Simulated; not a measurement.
Born–Oppenheimer molecular dynamics of CH8BNS (12 atoms, charge 0, multiplicity 1). It starts at the highest image of a converged band. Of that band: A structure lower than the first end lies on the path between it and the top, so the climb from that side starts below the end, which may itself be a saddle point or a shallow side well. Neighbouring images differ by up to 1.3 eV, so the band resolves the path poorly. A vibrational analysis at the climbing image gives one clearly imaginary mode, 929i cm⁻¹: a first-order saddle point.

Level of theory: RKS B3LYP-D4/6-31G* in the program.

```
ensemble                      : NVE (velocity Verlet)
time step                     : 0.5 fs
steps asked                   : 200
starting velocities drawn for : 100 K
seed                          : 10383
```

First frame:

```xyz
12
Properties=species:S:1:pos:R:3
B 0.010 0.291 0.083
H -0.175 -0.334 1.231
N 1.398 0.014 -0.313
H 1.605 -0.978 -0.396
H 1.645 0.458 -1.194
C -1.330 0.133 -0.761
H -1.467 -0.911 -1.074
H -2.235 0.434 -0.218
H -1.277 0.744 -1.672
S -0.051 2.256 0.900
H 1.258 2.279 1.232
H -0.150 0.679 1.445
```

**Question.** How far do the bonds stretch over the last three quarters of this one trajectory? (Pairs bonded in most of those frames.)

**Answer.** 
```tsv
bond	mean (Å)	spread (Å)	shortest	longest
B1–N3	1.444	0.042	1.37	1.51
B1–C6	1.611	0.050	1.53	1.71
B1–S10	1.852	0.088	1.73	2.01
H2–H12	0.743	0.007	0.73	0.75
N3–H4	1.021	0.008	1.00	1.04
N3–H5	1.025	0.009	1.01	1.04
C6–H7	1.099	0.008	1.08	1.11
C6–H8	1.097	0.002	1.09	1.10
C6–H9	1.100	0.005	1.09	1.11
S10–H11	1.353	0.017	1.33	1.38
```

Mean temperature of the second half: 1169 K. The conserved energy stayed within 0.05 meV per atom of its start (net change -0.025 meV per atom), so the integration is sound. The kinetic energy rose, since the run started high on the potential surface and went downhill. It ends in pieces (CH6BNS + H2), so much of that is their flight and rotation, not heat. A run of 0.1 ps of so small a system gives no equilibrium averages. The orbitals stay closed-shell, which can raise the energy where a bond breaks towards radicals; this wasn't checked here.

Run time: 6.7 min on 2 threads of Arm Neoverse V1 (shared host), peak memory 0.16 GiB.
